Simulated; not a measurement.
Program: an electronic-structure code. Geometries: PBE0-D4/def2-TZVP. ΔE: electronic, gas phase. CBS: MP2 limit from def2 TZ/QZ plus the TZ coupled-cluster correction, frozen cores. This one scheme is used for every species. DFT in def2-TZVPP. B3LYP here is the variant with VWN-RPA as its local correlation; programs differ in this. Each species was taken in one conformer, which may not be the lowest.

Consider the substitution at a C–N bond: `C=CN([SiH3])C=O` + `C#CO` → `C#COC=C` + `O=CN[SiH3]`.

```csv
level,ΔE (eV)
B3LYP-D4,0.12
ωB97M-V,0.11
SCS-MP2/def2-TZVPP,0.13
CCSD/CBS(def2),0.13
```

(1) What does CCSD(T)/CBS give? (Best estimate.)

Largest T1 diagnostic among the species: 0.015.

Answers

(1) The calculation gave: +0.14 eV. The listed levels differ from it by -0.02, -0.03, -0.01, -0.01 eV.

In def2-TZVPP, CCSD(T) changes the Hartree–Fock value by +0.13 eV (the triples alone add +0.02 eV) and MP2 changes it by +0.16 eV. The D4 term adds +0.06 eV with B3LYP and +0.04 eV with PBE0; it sums over pairs of atoms, weighted by their polarisabilities, and B3LYP, whose exchange is more repulsive, gets the larger term.

CCSD(T)/CBS has its own doubt, a few kJ/mol and more with outer-core shells, so smaller differences from it don't rank the levels.

Wall times of runs on species here (5 to 13 atoms): PBE0-D4/def2-TZVPP single point (4 runs), 0.45 to 2.7 s each; CCSD(T)/def2-TZVPP single point (4 runs), 2.7 s to 3.6 min each. They ran on 2 to 4 threads of AMD EPYC 9R45 or Arm Neoverse V2 (where recorded). Some hosts were shared, and the program was a development build.
